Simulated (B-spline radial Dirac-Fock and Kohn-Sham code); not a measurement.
**Core-level shifts of polonium with charge state**

These are calculated numbers from a radial finite-basis atomic code; the model is Dirac-Fock (average of configuration) total-energy differences with a finite nucleus, the Breit interaction including its frequency dependence, and self-energy and vacuum-polarisation corrections. Each ion is free and in its tabulated ground configuration. Correlation energy is missing from these numbers.

Reference: Po⁶⁷⁺, [Ne] 3s2 3p5, with K (1s) 98756.1 eV, L1 (2s) 22382.4 eV. Shifts from it, in eV (a dash: the subshell is empty, belongs to an open shell averaged over j, or its hole state is left out as unreliable):

```
  ion  configuration   K (1s)  L1 (2s)
Po⁶⁸⁺   [Ne] 3s2 3p4   +235.6   +197.0
Po⁶⁹⁺   [Ne] 3s2 3p3        ?        ?
Po⁷⁰⁺   [Ne] 3s2 3p2   +713.1   +595.5
Po⁷¹⁺   [Ne] 3s2 3p1   +955.1   +796.9
Po⁷²⁺       [Ne] 3s2  +1199.3   +999.8
Po⁷³⁺       [Ne] 3s1        –        –
Po⁷⁴⁺   [He] 2s2 2p6  +1676.2  +1387.4
Po⁷⁵⁺   [He] 2s2 2p5  +2248.3  +1749.9
Po⁷⁶⁺   [He] 2s2 2p4  +2826.0  +2115.3
Po⁷⁷⁺   [He] 2s2 2p3  +3409.3  +2483.4
```

**Question.** Give the missing shifts for Po⁶⁹⁺.

**Answer.** K (1s) +473.3, L1 (2s) +395.5 (eV).
